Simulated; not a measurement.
A set of 12 reactions (substitution), with CCSD(T)/CBS values in kJ/mol:

```csv
reaction,ΔE
`NC[SiH](O)F` + HCl → `O[SiH](F)CCl` + NH₃,-21.7
`[CH3][SnH]([F])[I]` + `COCO` → `COCOC` + `[F][SnH2][I]`,89.6
`CSCCS` + NH₃ → `CSCN` + CH₃SH,38.2
`CN(C)CN(C)C` + H–F → `CN(C)CF` + `CNC`,18.2
`C[C](=S)[ZnH]` + NH₃ → `N[C](=S)[ZnH]` + CH₄,-59.2
`C[Te]CO` + `[OH][Ga]([F])[SH]` → `C[S][Ga]([OH])[F]` + `OC[TeH]`,31.9
`CN([SiH3])C=O` + `O[SiH2][NH][AlH2]` → `O=CO[SiH2][NH][AlH2]` + `CN[SiH3]`,23.3
`C[NH][AlH][SiH3]` + `O[SiH2]N[SiH2]Cl` → `CO[SiH2]N[SiH2]Cl` + `[NH2][AlH][SiH3]`,12.0
`CSCCS` + `N=CO` → `COC=N` + `SCCS`,39.6
`CC1[NH][AlH][O]1` + `CO[SiH2]S[SiH2]O` → `CO[SiH2]S[SiH2]OC` + `C1[NH][AlH][O]1`,96.5
`FC[CH2][GeH3]` + HBr → `[GeH3][CH2]Br` + `CF`,29.6
`CC(=O)Oc1ccccc1` + HBr → `CC(=O)Br` + `Oc1ccccc1`,21.9
```

Computed with an electronic-structure code on PBE0-D4/def2-TZVP structures; ΔE is electronic, products minus reactants. CCSD(T)/CBS adds triple-zeta CCSD(T) − MP2 to the extrapolated MP2 energy (def2 sets, frozen cores). This one scheme is used for every species. DFT in def2-TZVPP. B3LYP here is the variant with VWN-RPA as its local correlation; programs differ in this. Elements past krypton have def2 core potentials. For Br, Ga, Ge, I, Sn, Te outer-core shells are correlated without core-valence functions, which leaves a few kJ/mol of doubt a bond. Scalar relativity is left out up to krypton. Each species was taken in one conformer, which may not be the lowest. Close contacts that the SMILES don't draw, and that count in the energies: Zn···S 2.57 Å in `N[C](=S)[ZnH]`.

**Question.** Give the mean, mean absolute and largest difference (level minus CCSD(T)/CBS, kJ/mol) for: PBE-D4, r2SCAN-D4, B3LYP-D4, B2PLYP, r2SCAN, PBE0, HF/def2-TZVPP, MP2/def2-TZVPP, CCSD/def2-TZVPP, HF/def2-QZVPP, SCS-MP2/def2-QZVPP, HF/CBS(def2), MP2/CBS(def2), CCSD/CBS(def2). (Best estimate.)

**Answer.** Computed: 
```
             level   mean  mean absolute  largest
            PBE-D4   -5.1            6.7    -16.9
         r2SCAN-D4   -5.4            6.2    -20.5
          B3LYP-D4   -6.7            7.0    -16.4
            B2PLYP   -5.6            5.9    -18.9
            r2SCAN   -6.1            6.8    -20.7
              PBE0   -5.4            6.7    -19.0
     HF/def2-TZVPP  -11.9           14.6    -38.4
    MP2/def2-TZVPP    2.5            3.3      9.9
   CCSD/def2-TZVPP   -1.7            4.1     -7.1
     HF/def2-QZVPP  -12.0           14.8    -38.6
SCS-MP2/def2-QZVPP   -1.1            1.4     -4.2
      HF/CBS(def2)  -12.0           14.8    -38.6
     MP2/CBS(def2)    3.2            5.3     11.0
    CCSD/CBS(def2)   -1.0            1.7     -4.7
```

The largest T1 diagnostic in the set is 0.019, for `N[C](=S)[ZnH]` (customary mark 0.02).

CCSD(T)/CBS is a level of theory with its own doubt, and the functionals carry their triple-zeta basis error, so these figures describe this set and don't rank the functionals.

Wall-clock times of runs on species here (2 to 21 atoms): PBE-D4/def2-TZVPP single point (44 runs), 0.2 to 6.5 s each on 2 to 4 threads, plus one NVIDIA H100 GPU for 6 of the runs; B3LYP-D4/def2-TZVPP single point (44 runs), 0.25 to 8 s each on 2 to 4 threads, plus one NVIDIA H100 GPU for 6 of the runs; r2SCAN-D4/def2-TZVPP single point (44 runs), 0.5 to 11 s each on 2 to 4 threads, plus one NVIDIA H100 GPU for 6 of the runs; MP2/def2-QZVPP single point (31 runs), 5.5 to 38 s each on 2 to 4 threads, plus one NVIDIA H100 GPU for 6 of the runs; PBE0-D4/def2-TZVP relaxation (44 runs), 0.65 s to 2.8 min each on 2 to 4 threads, plus one NVIDIA H100 GPU for 7 of the runs; PBE0-D4/def2-TZVP vibrational analysis (35 runs), 1.2 s to 4.6 min each on 2 to 4 threads, plus one NVIDIA H100 GPU for one of the runs. They ran on various AMD EPYC, Arm Neoverse and Intel Xeon processors (where recorded). Some hosts and some GPUs were shared, and the program was a development build.
